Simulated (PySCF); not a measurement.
CH4AlFOS, SMILES C[O][Al]([F])[SH]. Atoms are numbered in the order given.

```xyz
9

Al    -0.2831     0.0802     0.0000
F     -1.9582     0.0074     0.0000
O      0.6833    -1.3099     0.0000
C      0.5555    -2.7070     0.0000
H      1.0515    -3.1419     0.8965
H     -0.5044    -3.0498     0.0000
H      1.0515    -3.1419    -0.8965
S      0.7118     2.0169     0.0000
H     -0.4826     2.6757     0.0000
```
Charge 0, spin multiplicity 1.

Geometry optimised at PBE-D3(BJ)/def2-SVP. The structure was generated by enumeration; whether it is a known compound was not checked. The values are those of a single conformer.

Level of theory: PySCF with PBE/def2-TZVP.

ESP charges are fitted to the potential on shells at 1.4 to 2.0 van der Waals radii. Atomic charges (e):

| atom | meta-Löwdin | Löwdin | ESP fit | Mulliken | IAO |
|---|---|---|---|---|---|
| Al1 | 1.09 | -0.34 | 0.74 | 0.56 | 1.20 |
| F2 | -0.52 | -0.02 | -0.36 | -0.31 | -0.55 |
| O3 | -0.59 | 0.10 | -0.32 | -0.27 | -0.63 |
| C4 | -0.12 | -0.37 | -0.11 | -0.21 | -0.20 |
| H5 | 0.11 | 0.11 | 0.07 | 0.12 | 0.14 |
| H6 | 0.10 | 0.11 | 0.09 | 0.12 | 0.13 |
| H7 | 0.11 | 0.11 | 0.07 | 0.12 | 0.14 |
| S8 | -0.32 | 0.21 | -0.36 | -0.30 | -0.35 |
| H9 | 0.13 | 0.09 | 0.17 | 0.18 | 0.12 |
